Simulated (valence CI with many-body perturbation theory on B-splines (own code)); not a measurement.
Questions on Th75+

Method: configuration interaction combined with many-body perturbation theory (CI+MBPT): five valence electrons over a frozen Dirac-Fock core [Ne], radial functions for each j: 11 s, 11 p, 10 d, 8 f, 5 g, 2 h, with the one-electron correlation potential Σ1 (screened to all orders), the two-electron term Σ2, the three-electron term Σ3, Breit, model QED; selected single and double excitations, second order for the rest, scaled by the run's own slope (own B-spline code, finite nucleus).

The last digits are not significant, and no measured levels were compared; by estimate large intervals hold to a few tenths of a per cent, small ones and those within an open d or f shell to about a per cent. Among the levels kept, up to 3300 cm⁻¹ of a level comes from second order outside the variational space, and about a tenth of that is noise between levels of different J, which matters for small intervals.

Levels are named by their leading jj configuration (3d3/2^4 stands for four electrons in 3d with j = 3/2), which in mixed levels can hold well under half, so a name can repeat and another be missing.

Rates and lifetimes use the calculated energies. Strong lines usually hold to 10 to 20 %, long lifetimes can be off by a factor of two.

Question: What is the ground level?

Answer: (3s^2 3p1/2^2 3p3/2) J=3/2, composition 49 % 3s²3p³ ²P° + 27 % 3s²3p³ ²D° + 23 % 3s²3p³ ⁴S°, g = 1.323.

Question: Among levels below 2787.2 eV, which E1 lines absorb most strongly from the ground level?

Answer: to (3s^2 3p1/2 3p3/2 3d3/2) J=3/2 at 0.9712 nm, f = 0.508; to (3s^2 3p1/2 3p3/2 3d3/2) J=5/2 at 0.9869 nm, f = 0.365; to (3s^2 3p1/2 3p3/2 3d3/2) J=1/2 at 0.9741 nm, f = 0.171.

Question: Where does the other parity begin?

Answer: At (3s^2 3p1/2^2 3d3/2) J=3/2, 296.0 eV.

Question: How well does LS coupling describe the low levels?

Answer: Among the lowest 20 levels the leading LS term, summed over configurations, holds 54 % on average. For single configurations the figures are 51 % in LS and 92 % in jj coupling. Terms mix most in the J = 3/2 level at 1207.5 eV, where the leading one holds 27 %.

Question: Name the longest-lived excited levels whose lifetime is computed, and their main decay.

Answer: (3s^2 3p1/2 3p3/2 3d5/2) J=9/2 at 1417.7 eV lives 4.57 ns, mostly by E2 to (3s^2 3p1/2^2 3d5/2) J=5/2; (3s^2 3p1/2 3p3/2 3d3/2) J=7/2 at 1215.8 eV lives 250 ps, mostly by E1 to (3s^2 3p1/2 3p3/2^2) J=5/2; (3s^2 3p1/2 3p3/2^2) J=1/2 at 943.6 eV lives 246 ps, mostly by M1 to (3s^2 3p1/2^2 3p3/2) J=3/2.

Question: What is the ionisation energy?

Answer: 9695.5 eV; NIST lists 9690 ± 100 eV (theoretical).

Timing: the run behind this took 2.8 min (wall time) on one thread of Arm Neoverse V1. The host was shared with other jobs.
